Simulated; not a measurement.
Results of a calculation; reference values are marked as such.
Fm2+, configuration [Rn] 5f12 (the NIST ground configuration). Level of theory: scalar-relativistic Kohn-Sham, PBEsol, spin-polarised, spherical densities, finite nucleus; open shells are filled with parallel spins first (spin-orbit coupling, left out, can overturn this in heavy ions); Fermi nuclear charge, rms radius 5.89 fm (estimated from 0.836 A^(1/3) + 0.57 fm) (a radial shooting solver on a logarithmic mesh with Libxc functionals).

Radial electron density D(r) = 4 pi r^2 rho(r):

```
   r/bohr * D(r) (the largest magnitude, 201, reaches the edge; | marks zero)
0.0005034 |   *
0.0005814 |    *
0.0006768 |     *
0.0007817 |      *
0.0009027 |       *
 0.001051 |         *
 0.001214 |           *
 0.001402 |             *
 0.001632 |               *
 0.001885 |                  *
 0.002176 |                     *
 0.002513 |                        *
 0.002926 |                           *
 0.003379 |                              *
 0.003903 |                                 *
 0.004543 |                                    *
 0.005247 |                                      *
  0.00606 |                                       *
 0.007055 |                                        *
 0.008147 |                                       *
 0.009409 |                                      *
  0.01095 |                                     *
  0.01265 |                                   *
  0.01461 |                                  *
  0.01701 |                                   *
  0.01964 |                                     *
  0.02268 |                                         *
  0.02641 |                                               *
   0.0305 |                                                   *
  0.03522 |                                                      *
    0.041 |                                                      *
  0.04736 |                                                  *
  0.05469 |                                              *
  0.06316 |                                           *
  0.07353 |                                            *
  0.08492 |                                                *
  0.09807 |                                                    *
   0.1142 |                                                    *
   0.1319 |                                               *
   0.1523 |                                       *
   0.1773 |                                  *
   0.2047 |                                   *
   0.2364 |                                       *
   0.2752 |                                       *
   0.3179 |                                *
   0.3671 |                       *
   0.4274 |                *
   0.4936 |             *
     0.57 |             *
   0.6636 |             *
   0.7664 |          *
   0.8851 |        *
     1.03 |      *
     1.19 |    *
    1.374 |   *
    1.587 |  *
    1.848 | *
    2.134 |*
    2.464 *
    2.869 *
    3.313 *
    3.826 *
    4.455 *
    5.144 *
```

D(r) has 5 maxima, at r = 0.00717, 0.0373, 0.106, 0.256, 0.561 bohr, and minima at 0.0151, 0.0663, 0.185, 0.535 bohr, inside which lie 1.82, 10.75, 30.30, 64.08 electrons.

The run behind this needed 0.35 s on one thread (processor not recorded).
